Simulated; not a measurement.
Values are calculated unless marked as measured or tabulated.
Species: a nucleus of charge 85.25 with 85 electrons. Configuration: [Hg] 6p5. Level of theory: scalar-relativistic Kohn-Sham, PBE, spin-polarised, spherical densities, finite nucleus; open shells are filled with parallel spins first (spin-orbit coupling, left out, can overturn this in heavy ions); Fermi nuclear charge, rms radius 5.5391 fm (a radial shooting solver on a logarithmic mesh with Libxc functionals). Some entries of the table are withheld. Estimate them.

| orbital | occ. | eigenvalue (hartree) | <r> (bohr) | r(max) (bohr) |
|---|---|---|---|---|
| 1s up | 1 | -3547.376 | 0.01523 | 0.009258 |
| 1s down | 1 | -3547.375 | 0.01523 | 0.009258 |
| 2s up | 1 | -643.9501 | 0.06405 | 0.05410 |
| 2s down | 1 | -643.9498 | 0.06405 | 0.05410 |
| 2p up | 3 | -547.5232 | 0.05862 | 0.04539 |
| 2p down | 3 | -547.5227 | 0.05862 | 0.04539 |
| 3s up | 1 | -157.3871 | 0.1652 | 0.1527 |
| 3s down | 1 | -157.3867 | 0.1652 | 0.1527 |
| 3p up | 3 | -130.0376 | 0.1679 | 0.1536 |
| 3p down | 3 | -130.0371 | 0.1679 | 0.1536 |
| 3d up | 5 | -103.4601 | 0.1523 | 0.1252 |
| 3d down | 5 | -103.4597 | 0.1523 | 0.1252 |
| 4s up | 1 | -37.24158 | 0.3617 | 0.3420 |
| 4s down | 1 | -37.24089 | 0.3617 | 0.3420 |
| 4p up | 3 | -28.28096 | 0.3867 | 0.3621 |
| 4p down | 3 | -28.28023 | 0.3867 | 0.3621 |
| 4d up | 5 | -18.31782 | 0.4044 | 0.3668 |
| 4d down | 5 | -18.31700 | 0.4044 | 0.3668 |
| 4f up | 7 | -7.42845 | 0.4150 | 0.3258 |
| 4f down | 7 | -7.42753 | 0.4150 | 0.3258 |
| 5s up | 1 | -7.06434 | 0.7838 | 0.7321 |
| 5s down | 1 | -7.06237 | 0.7838 | 0.7321 |
| 5p up | 3 | -4.47282 | 0.8888 | 0.8149 |
| 5p down | 3 | -4.47095 | 0.8887 | 0.8149 |
| 5d up | 5 | -1.59689 | 1.111 | 0.9572 |
| 5d down | 5 | -1.59284 | 1.109 | 0.9570 |
| 6s up | 1 | -0.81829 | (1) | (2) |
| 6s down | 1 | -0.79853 | (3) | (4) |
| 6p up | 3 | (5) | 2.543 | 2.134 |
| 6p down | 2 | (6) | 2.560 | 2.131 |

Answer. 
(1) 6s up <r> (bohr): 1.926
(2) 6s up r(max) (bohr): 1.698
(3) 6s down <r> (bohr): 1.921
(4) 6s down r(max) (bohr): 1.691
(5) 6p up eigenvalue (hartree): -0.33438
(6) 6p down eigenvalue (hartree): -0.31217

Cost: the calculation behind this took 0.37 s (wall time) on one thread (processor not recorded).
